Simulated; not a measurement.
Consider the redistribution: `CB(C)[SiH2]Cl` + `[OH][Cd][OH]` → `CB[SiH2]Cl` + `C[O][Cd][OH]`.

Isolated molecules relaxed with PBE0-D4/def2-TZVP; ΔE leaves out vibrations. CCSD(T)/CBS is the MP2 limit (def2-TZVPP, def2-QZVPP) plus CCSD(T) − MP2 in def2-TZVPP, frozen cores. Functionals use def2-TZVPP. B3LYP here is the variant with VWN-RPA as its local correlation; programs differ in this. Elements past krypton have def2 core potentials. For Cd outer-core shells are correlated without core-valence functions, which leaves a few kJ/mol of doubt a bond. One conformer a species, not always the lowest.

CCSD(T)/CBS gives +123.3 kJ/mol.

**Question.** Another level gave +121.2 kJ/mol. Which?
A. HF/def2-TZVPP
B. PBE0-D4/def2-TZVPP
C. B3LYP-D4/def2-TZVPP
D. MP2/def2-TZVPP

**Answer.** B. PBE0-D4 121.2, MP2/def2-TZVPP 125.3, B3LYP-D4 114.5, HF/def2-TZVPP 98.0 kJ/mol.

Largest T1 diagnostic among the species: 0.017.

The D4 term adds +5.1 kJ/mol with B3LYP and +3.0 kJ/mol with PBE0; it sums over pairs of atoms, weighted by their polarisabilities, and B3LYP, whose exchange is more repulsive, gets the larger term. In def2-TZVPP, CCSD(T) changes the Hartree–Fock value by +19.1 kJ/mol (the triples alone add +1.7 kJ/mol) and MP2 changes it by +27.4 kJ/mol.

CCSD(T)/CBS has its own doubt, a few kJ/mol and more with outer-core shells, so smaller differences from it don't rank the levels.

Wall times of runs on species here (5 to 13 atoms): PBE0-D4/def2-TZVPP single point (4 runs), 0.5 to 4.7 s each; MP2/def2-QZVPP single point (4 runs), 1.9 to 32 s each; PBE0-D4/def2-TZVP relaxation (4 runs), 12 s to 1.9 min each; CCSD(T)/def2-TZVPP single point (4 runs), 11 s to 4.1 min each. They ran on 2 to 4 threads of various AMD EPYC and Arm Neoverse processors. The hosts were shared, so the times are rough. The program was a development build.
